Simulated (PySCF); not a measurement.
CdCl₂, charge +1, doublet, geometry from GFN2-xTB (strongly bent here, whereas the neutral CdCl₂ molecule is in truth linear, so the values belong to this distorted shape) (a state made from the parent by changing its charge; the spin is typed, not shown lowest) (core potentials on Cd).

Here is a job for PySCF.
```python
from pyscf import gto, scf, dft

mol = gto.M(
    atom='''
Cd   -0.45611652    0.20968775   -0.35721888
Cl    1.81680333    0.05012491   -0.79008748
Cl   -0.52894491   -0.64218445    1.79870550
''',
    basis='def2-svp',
    ecp={'Cd': 'def2-svp'},
    charge=1,
    spin=1,
    verbose=4,
)

mf = dft.UKS(mol)
mf.xc = 'b3lyp'
mf.grids.atom_grid = (99, 590)
mf.grids.prune = None
mf.kernel()
```

**Question.** What does this run give for the <S^2>, total energy, nuclear repulsion energy, number of basis functions, Mulliken (on the basis functions themselves) charges in atom order?

**Answer.** 
| Item | Result |
|---|---|
| <S^2> | 0.755 |
| total energy | -1087.5966 Eh |
| nuclear repulsion energy | 198.0941 Eh |
| number of basis functions | 67 |
| Mulliken (on the basis functions themselves) charges in atom order | Cd1 0.91, Cl2 0.05, Cl3 0.05 |

These values belong to the state on which the SCF converged, which isn't shown to be the lowest.
